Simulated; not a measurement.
`FBB([SiH3])Br` + `BC` → `FBB[SiH3]` + `BCBr` at 298.15 K and 1 bar (redistribution).

Gas-phase electronic energies from the program, PBE0-D4/def2-TZVP geometries. CCSD(T)/CBS adds triple-zeta CCSD(T) − MP2 to the extrapolated MP2 energy (def2 sets, frozen cores). This one scheme is used for every species. For Br outer-core shells are correlated without core-valence functions, which leaves a few kJ/mol of doubt a bond. Scalar relativity is left out up to krypton. One conformer a species, not always the lowest. Close contacts that the SMILES don't draw, and that count in the energies: Br···B 2.32 Å in `BCBr`.

| species | CCSD(T)/CBS energy (Eh) | H − E (kJ/mol) | S (J/(mol·K)) |
| --- | --- | --- | --- |
| `FBB([SiH3])Br` | -3014.23019 | 139.3 | 391.3 |
| `BC` | -65.83255 | 158.6 | 247.5 |
| `FBB[SiH3]` | -441.45936 | 153.8 | 336.3 |
| `BCBr` | -2638.55349 | 141.4 | 282.2 |

H − E and S are ideal-gas, rigid-rotor, harmonic terms from PBE0-D4/def2-TZVP, for one conformer and one mirror image of each species. 1 Eh = 2625.50 kJ/mol, R = 8.31446 J/(mol·K).

Q: By hand: ΔE, ΔH, ΔS and ΔG.

A: ΔE = (-441.45936) + (-2638.55349) − (-3014.23019) − (-65.83255) = 0.04989 Eh = 131.0 kJ/mol. Δ(H − E) = 153.8 + 141.4 − 139.3 − 158.6 = -2.7, so ΔH = 128.3 kJ/mol. ΔS = 336.3 + 282.2 − 391.3 − 247.5 = -20.3 J/(mol·K). ΔG = 128.3 − 298.15 × (-20.3)/1000 = 134.4 kJ/mol.

Q: By hand: the equilibrium constant, and the temperature at which ΔG would vanish if ΔH and ΔS stayed fixed.

A: log₁₀ K = −ΔG/(RT ln 10) = -23.5. ΔH and −TΔS have one sign here, so there is no such temperature.

ΔH outweighs TΔS. A doubt of 5 kJ/mol in ΔE shifts log₁₀ K by 0.9 here. Other conformers and mirror images would add mixing entropy, several J/(mol·K) or more a flexible species. Modes under 60 cm⁻¹, often nearly free rotors, make the harmonic entropy too high. These are equilibria of isolated gas molecules and say nothing of rates. Largest T1 diagnostic: 0.014 (customary marks: 0.02 for closed shells, 0.045 for open ones).

Wall times of runs on species here (7 to 9 atoms): PBE0-D4/def2-TZVP relaxation (4 runs), 7.5 s to 1.8 min each; PBE0-D4/def2-TZVP vibrational analysis (4 runs), 34 s to 3 min each. They ran on 2 to 4 threads of AMD EPYC 9R45 or Arm Neoverse V1 (where recorded). Some hosts were shared with other jobs. The program was a development build.
